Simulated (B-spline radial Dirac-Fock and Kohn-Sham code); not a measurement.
Auger decay of the M2 hole in Lr³⁺

System: the Lr³⁺ ion in the configuration [Rn] 5f14, inside a Watson sphere of charge -3 and radius 1.8 Å (a model of the Madelung potential; inside it an electron's potential energy is raised by 24.0 eV).

Calculated with a radial finite-basis atomic code, using one-electron (LDA, Dirac) transition rates at Dirac-Fock energies. Kinetic energies are configuration averages from the vacuum level; the two-hole energies are estimated from single-hole states.

```
transition  kinetic energy (eV)  width (meV)  share (%)
   M2-M4N1                51.78          824        4.9
   M2-M4N2                263.8          865        5.1
   M2-M3N4                355.7          214        1.3
   M2-M3N5                435.7          340        2.0
   M2-M5N2                562.1          975        5.8
   M2-M4N3                717.2          380        2.2
   M2-M3N6                869.4          452        2.7
   M2-M3N7                892.8          339        2.0
   M2-M4N4               1048.2          274        1.6
   M2-M4N5               1125.7          590        3.5
   M2-M4N6               1563.5         2650       15.6
   M2-M4N7               1583.2         4220       24.9
   M2-M4O1               1745.7          219        1.3
   M2-M4O2               1836.8          187        1.1
   M2-M5N6               1859.6          174        1.0
   M2-M4O5               2108.4          130        0.8
   M2-M5O2               2135.6          155        0.9
   M2-M4O6               2262.9          262        1.5
   M2-M4O7               2265.5          430        2.5
   M2-N2N3               3932.8          166        1.0
   M2-N2N4               4268.4          171        1.0
   M2-N2N5               4340.4          261        1.5
   M2-N2N7               4796.7          171        1.0
   M2-N6N7               6090.1          177        1.0
```

Coster-Kronig rates are the weakest part of this model and often come out 1.5 to 2.5 times too large. The listed channels hold 86 % of the non-radiative rate. Summed by principal shells, of 16.9 eV in all: MMN 75.5 %, MMO 11.7 %, MNN 8.4 %, MNO 2.9 %, MMP 0.9 %, MNP 0.3 %.
